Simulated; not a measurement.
Species: Bh3+. Configuration: [Hg] 5f14 6p5.5 6d4.5 (fractional occupations, a model configuration). All-electron calculation, scalar-relativistic Kohn-Sham, Wu-Cohen GGA, spin-polarised, spherical densities, finite nucleus; open shells are filled with parallel spins first (spin-orbit coupling, left out, can overturn this in heavy ions); Fermi nuclear charge, rms radius 5.97 fm (estimated from 0.836 A^(1/3) + 0.57 fm). Program: a radial shooting solver on a logarithmic mesh with Libxc functionals.

X-ray form factor f0, the Fourier transform of the density (f0(0) = 104):

sin(theta)/lambda (1/angstrom),f0 (electrons)
0.05,103.043
0.1,100.359
0.15,96.414
0.2,91.757
0.25,86.853
0.3,82.014
0.4,73.123
0.5,65.540
0.6,59.176
0.8,49.322
1,42.210
1.25,35.747
1.5,30.773
2,22.930

Run time: the calculation behind this needed 0.46 s of wall time on one thread (processor not recorded).
